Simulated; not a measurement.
All-electron atom: Mt in [Rn] 5f14 6d7 7s1 7p1 (a chosen configuration; the ground configuration is not known). Method: Dirac Kohn-Sham, PBEsol, spin-unpolarised, spherical densities, finite nucleus; open shells are shared between the two j in proportion to 2j + 1; Fermi nuclear charge, rms radius 6.02 fm (estimated from 0.836 A^(1/3) + 0.57 fm); computed with a radial shooting solver on a logarithmic mesh with Libxc functionals.

Normalised radial functions P(r) = r R(r) (large component), r in bohr:

```
   r/bohr * 7s1/2, o 6d5/2 (the largest magnitude, 0.784, reaches the edge; | marks zero, & curves that meet)
 0.002885                             o *
 0.003413                             o *
 0.004037                             o *
 0.004738                             o *
 0.005604                             o *
  0.00663                             o *
 0.007842                             o*
 0.009277                             o*
  0.01089                             &
  0.01288                            *o
  0.01523                            *|o
  0.01802                           * |o
  0.02132                          *  |o
  0.02502                          *  | o
  0.02959                          *  | o
  0.03501                           * |  o
  0.04141                            *|   o
  0.04899                             *    o
  0.05749                             | *   o
    0.068                             |   * o
  0.08044                             |   * o
  0.09516                             |   *o
   0.1126                             | &
   0.1332                           *o|
   0.1563                        o*   |
   0.1848                     o *     |
   0.2187                    o   *    |
   0.2587                      o     *|
    0.306                           o |   *
   0.3591                             |   o   *
   0.4248                             |      *  o
   0.5025                             |  *         o
   0.5944                         *   |          o
   0.7031                   *         |    o
   0.8251                 *       o   |
   0.9761               o    *        |
    1.155        o                  * |
    1.366   o                         |       *
    1.616  o                          |                *
    1.896    o                        |                      *
    2.243       o                     |                        *
    2.653            o                |                      *
    3.139                o            |                  *
    3.713                    o        |             *
    4.392                        o    |        *
    5.154                          o  |    *
    6.097                           o |  *
    7.212                            o|*
    8.532                             &
    10.09                             &
    11.84                             &
    14.01                             &
    16.57                             &
```

7s1/2: eigenvalue -9.745 eV, 6 radial nodes at r = 0.0109, 0.0472, 0.123, 0.265, 0.542, 1.19 bohr, <r> = 2.63 bohr, 90 % of the charge inside 3.85 bohr. 6d5/2: eigenvalue -7.044 eV, 3 radial nodes at r = 0.126, 0.321, 0.768 bohr, <r> = 2.02 bohr, 90 % of the charge inside 3.12 bohr.

Cost: the calculation behind this needed 0.17 s on one thread (processor not recorded).
